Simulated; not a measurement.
Geometry optimisation, DFT PBEsol, scalar-relativistic, plane waves, PAW.

input.yaml

```yaml
crystal:
  lattice:
    - [6.68, 0.0, 0.0]
    - [-3.34, 5.78505, 0.0]
    - [0.0, 0.0, 16.15]
  atoms:
    - { symbol: Ta, position: [0.0, 0.0, 0.1594427] }
    - { symbol: S, position: [0.3333333, 0.1666667, 0.2569659] }
    - { symbol: S, position: [0.3333333, 0.1666667, 0.0619195] }
    - { symbol: Ta, position: [0.0, 0.5, 0.1594427] }
    - { symbol: S, position: [0.3333333, 0.6666667, 0.2569659] }
    - { symbol: S, position: [0.3333333, 0.6666667, 0.0619195] }
    - { symbol: Ta, position: [0.5, 0.0, 0.1594427] }
    - { symbol: S, position: [0.8333333, 0.1666667, 0.2569659] }
    - { symbol: S, position: [0.8333333, 0.1666667, 0.0619195] }
    - { symbol: Ta, position: [0.5, 0.5, 0.1594427] }
    - { symbol: S, position: [0.8333333, 0.6666667, 0.2569659] }
    - { symbol: S, position: [0.8333333, 0.6666667, 0.0619195] }
    - { symbol: Al, position: [0.0192864, 0.021849, 0.3455108] }
basis:
  ecutwfc: 420.0
kpoints:
  mp_grid: { grid: [3, 3, 1] }
hamiltonian:
  xc: pbesol
scf:
  occupations: { method: fermi_dirac, width: 0.15 }
  lower_state_search: "off"
relax:
  f_tol: 0.08
  max_steps: 25
  adjacent_minimum: "off"
output:
  write_density: true
  write_potential: true
  elf: true
  volumetric_format: npy
```

Run as:

```bash
$ dft run input.yaml --threads 2 --pin off --max-ram 5120MiB --backend cpu --events-out ev --progress --plain --runs-dir out
```

Problem. Where does it end, and by what steps?

Solution. It converged. Limits of this set-up: slab without dipole correction, odd electron count without spin, a typed lattice constant that wasn't relaxed here. After 3 steps the energy has fallen by 0.143 eV; Al13 moved furthest, 0.14 Å.

| step | energy less start (eV) | largest force component (eV/Å) | accepted |
| --- | --- | --- | --- |
| 0 | 0.0000 | 1.057 | yes |
| 1 | -0.0971 | 0.438 | yes |
| 2 | -0.1386 | 0.145 | yes |
| 3 | -0.1435 | 0.052 | yes |

```xyz
13
Lattice="6.6800 0.0000 0.0000 -3.3400 5.7851 0.0000 0.0000 0.0000 16.1500" Properties=species:S:1:pos:R:3
Ta 0.004 0.010 2.517
S 1.671 0.972 4.117
S 1.686 0.980 1.034
Ta -1.642 2.916 2.574
S 0.004 3.866 4.132
S 0.004 3.866 1.024
Ta 3.344 -0.018 2.574
S 5.018 0.972 4.117
S 5.003 0.980 1.034
Ta 1.650 2.916 2.574
S 3.344 3.871 4.117
S 3.344 3.853 1.034
Al 0.004 0.011 5.631
```

Whether the end is a true minimum wasn't checked by a vibrational analysis.

Run time: 19 s on 2 threads of Intel(R) Xeon(R) 6975P-C (Granite Rapids), on a shared host, peak memory 1 GiB.
